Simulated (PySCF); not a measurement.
GeFCl2Br, SMILES [F][Ge]([Cl])([Cl])[Br]. Atoms are numbered in the order given.

```xyz
5

F     -0.6560    -1.9366     0.0000
Ge    -0.4065    -0.2271     0.0000
Cl    -1.3394     0.5535     1.7566
Cl    -1.3394     0.5535    -1.7566
Br     1.8415     0.1679     0.0000
```

Geometry: B3LYP-D3(BJ)/def2-SVP.

Two levels are set side by side: PBE/pcSseg-1 (PySCF) and PBE0/pcSseg-1 (PySCF). GIAO shifts against CFCl3 (¹⁹F), GeH4 (⁷³Ge), HCl (³⁵Cl) at the same level; non-relativistic, no solvent, atoms listed together averaged. Without spin–orbit terms, shifts of atoms bonded to Cl or Br come out too high at both levels. Differences are taken from unrounded values.

```
quantity                    PBE0
-------------------------  -----
δ(¹⁹F) of F1 (ppm)         -71.3
δ(⁷³Ge) of Ge2 (ppm)       444.4
δ(³⁵Cl) of Cl3, Cl4 (ppm)  228.7
```

Problem. What does PBE give, and how far is it from PBE0? (The exact figures need the calculation; the answer reports its results.)

Solution. 
```tsv
quantity	PBE	PBE minus PBE0
δ(¹⁹F) of F1 (ppm)	-59.7	11.6
δ(⁷³Ge) of Ge2 (ppm)	465.2	20.8
δ(³⁵Cl) of Cl3, Cl4 (ppm)	287.8	59.0
```

Rough cost on one machine, each run with all the roots and properties that it gave: PBE0 against PBE within a factor of 2.
